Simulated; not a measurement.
Gas-phase electronic energies from the program, PBE0-D4/def2-TZVP geometries. CCSD(T)/CBS is the MP2 limit (def2-TZVPP, def2-QZVPP) plus CCSD(T) − MP2 in def2-TZVPP, frozen cores. This one scheme is used for every species. Functionals use def2-TZVPP. For Br outer-core shells are correlated without core-valence functions, which leaves a few kJ/mol of doubt a bond. Scalar relativity is left out up to krypton. One conformer a species, not always the lowest.

Consider the ligand exchange at the Si–N bond: `C[SiH](N)Br` + HBr → `C[SiH](Br)Br` + NH₃.

| level | ΔE (kJ/mol) |
| --- | --- |
| PBE-D4 | -37.6 |
| revPBE-D4 | -36.9 |
| BHLYP-D4 | -33.2 |
| ωB97X-V | -32.7 |
| revPBE | -38.8 |
| PBE0 | -36.6 |
| RPA@PBE/def2-TZVPP | -29.5 |
| CCSD(T)/def2-SVP | -25.7 |

(1) What does CCSD(T)/CBS give? (An estimate is asked.)

Largest T1 diagnostic among the species: 0.008.

Answers

(1) The program gave: -37.1 kJ/mol. The listed levels differ from it by -0.5, 0.2, 3.9, 4.4, -1.7, 0.5, 7.6, 11.4 kJ/mol.

At CCSD(T), def2-SVP lies +11.4 kJ/mol from the extrapolated value and def2-TZVPP +5.7 kJ/mol. Leaving LDA and LC-ωPBE aside and taking each functional with its dispersion term where it has one, the values, not all of them listed here, spread over 11.2 kJ/mol, from HSE06-D4 to CAM-B3LYP-D4. LDA lies +8.6 kJ/mol from PBE without D4.

CCSD(T)/CBS has its own doubt, a few kJ/mol and more with outer-core shells, so smaller differences from it don't rank the levels.

Wall-clock times of runs on species here (2 to 10 atoms): LC-wPBE/def2-TZVPP single point (2 runs), 0.55 to 0.75 s each on 2 threads; BHLYP-D4/def2-TZVPP single point (4 runs), 0.4 to 7 s each on 2 to 4 threads; HSE06-D4/def2-TZVPP single point, 7.5 s on 4 threads; PBE0-D4/def2-TZVP vibrational analysis (4 runs), 3.5 s to 4.1 min each on 2 to 4 threads. They ran on AMD EPYC 7R13 or Arm Neoverse V2 (where recorded). Some hosts were shared, and the program was a development build.
